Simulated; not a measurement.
Reactions of CH9AlSi2 (`[SiH3][CH2][AlH][SiH3]`).

Program: an electronic-structure code. Geometries: PBE0-D4/def2-TZVP. ΔE: electronic, gas phase. CCSD(T)/CBS is the MP2 limit (def2-TZVPP, def2-QZVPP) plus CCSD(T) − MP2 in def2-TZVPP, frozen cores. This one scheme is used for every species. Functionals use def2-TZVPP. Elements past krypton have def2 core potentials. For Br, Se, Sn outer-core shells are correlated without core-valence functions, which leaves a few kJ/mol of doubt a bond. Scalar relativity is left out up to krypton. One conformer a species, not always the lowest. Close contacts that the SMILES don't draw, and that count in the energies: O···B 1.68 Å in `BCO`; H···Al 1.82 Å in `[AlH2][SiH2][O][AlH][SiH3]`.

```
                                                                                 reaction  B2PLYP (kcal/mol)
                          `[SiH3][CH2][AlH][SiH3]` + NH₃ → `[NH2][AlH][SiH3]` + `C[SiH3]`              -24.0
                      `[SiH3][CH2][AlH][SiH3]` + `BCO` → `OCB[SiH3]` + `[CH3][AlH][SiH3]`                5.4
                           `[SiH3][CH2][AlH][SiH3]` + CH₃OH → `CO[CH2][AlH][SiH3]` + SiH₄               25.1
                                `[SiH3][CH2][AlH][SiH3]` → `[AlH2][CH2][SiH3]` + `[SiH2]`               55.6
         `[SiH3][CH2][AlH][SiH3]` + `CN[SiH3]` → `CN([SiH3])[SiH3]` + `[AlH2][CH2][SiH3]`              -12.0
                  `[SiH3][CH2][AlH][SiH3]` + `CNCF` → `CN([SiH3])CF` + `[CH3][AlH][SiH3]`               -8.2
`[SiH3][CH2][AlH][SiH3]` + `[OH][SnH2][Cl]` → `[SiH3][O][SnH2][Cl]` + `[AlH2][CH2][SiH3]`              -24.4
                     `[SiH3][CH2][AlH][SiH3]` + H₂Se → `[SiH3][SeH]` + `[CH3][AlH][SiH3]`              -12.9
    `[SiH3][CH2][AlH][SiH3]` + `O[SiH2][AlH2]` → `[AlH2][SiH2][O][AlH][SiH3]` + `C[SiH3]`              -47.0
                           `[SiH3][CH2][AlH][SiH3]` + HBr → `[SiH3][AlH][Br]` + `C[SiH3]`              -40.1
```

(1) Give the CCSD(T)/CBS values in the same order. (An estimate is asked.)

Largest T1 diagnostic: 0.015, for `[AlH2][SiH2][O][AlH][SiH3]`.

## Answers

(1) The program gave: -22.0, 6.3, 26.7, 57.3, -12.2, -7.7, -23.9, -12.4, -49.6, -39.2 kcal/mol.

Wall times of runs on species here (2 to 14 atoms): PBE0-D4/def2-TZVPP single point (24 runs), 0.25 to 7 s each on 2 to 4 threads; CCSD(T)/def2-QZVPP single point (6 runs), 2.1 to 87 s each on 2 threads; PBE0-D4/def2-TZVP relaxation (24 runs), 1.3 s to 1.7 min each on 2 to 4 threads; MP2/def2-QZVPP single point (17 runs), 7.5 to 42 s each on 2 to 4 threads; CCSD(T)/def2-TZVPP single point (24 runs), 0.35 s to 18 min each on 2 to 4 threads; PBE0-D4/def2-TZVP vibrational analysis (21 runs), 0.9 s to 5 min each on 2 to 4 threads. They ran on various AMD EPYC, Arm Neoverse and Intel Xeon processors (where recorded). Some hosts were shared, and the program was a development build.
